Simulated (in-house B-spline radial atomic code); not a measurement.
Successive ionisation energies of radium; each step leads to the configuration of the next row (after the last: [Kr] 4d6). NIST's values go from ground level to ground level; the uncertainty of those that are theory runs from under 0.1 % in few-electron ions to several per cent in heavy many-electron ones. Computed with an all-electron radial atomic-structure program (B-spline basis): non-relativistic Hartree-Fock, average of the configuration, point nuclei.

This level leaves out relativity, spin-orbit splitting included, which matters for heavy ions.

```csv
ion,configuration,ionisation energy (eV),tabulated value (eV),computed minus tabulated (eV),highest orbital,largest mean radius (bohr)
Ra37+,[Kr] 4d10 4f5,1606.4,1610,-3.6,4f,0.3669
Ra38+,[Kr] 4d10 4f4,1674.3,1680,-5.7,4f,0.36513
Ra39+,[Kr] 4d10 4f3,1743.2,1750,-6.8,4f,0.36336
Ra40+,[Kr] 4d10 4f2,1813.1,1820,-6.9,4f,0.36159
Ra41+,[Kr] 4d10 4f1,?,?,?,?,?
Ra42+,[Kr] 4d10,2220.7,2208,12.7,4d,0.35806
Ra43+,[Kr] 4d9,?,?,?,?,?
Ra44+,[Kr] 4d8,2353.1,2338,15.1,4d,0.35511
Ra45+,[Kr] 4d7,2420.3,2409,11.3,4d,0.35365
```

(1) Fill in the row of Ra41+.

(2) Fill in the row of Ra43+.

Answers

(1) ionisation energy (eV): 1884.0; tabulated value (eV): 1880; computed minus tabulated (eV): 4.0; highest orbital: 4f; largest mean radius (bohr): 0.35982.

(2) ionisation energy (eV): 2286.6; tabulated value (eV): 2271; computed minus tabulated (eV): 15.6; highest orbital: 4d; largest mean radius (bohr): 0.35658.

Run times: 10 timed runs behind this needed 0.04 to 0.07 s of wall time each (median 0.05 s), on one thread (processor not recorded).
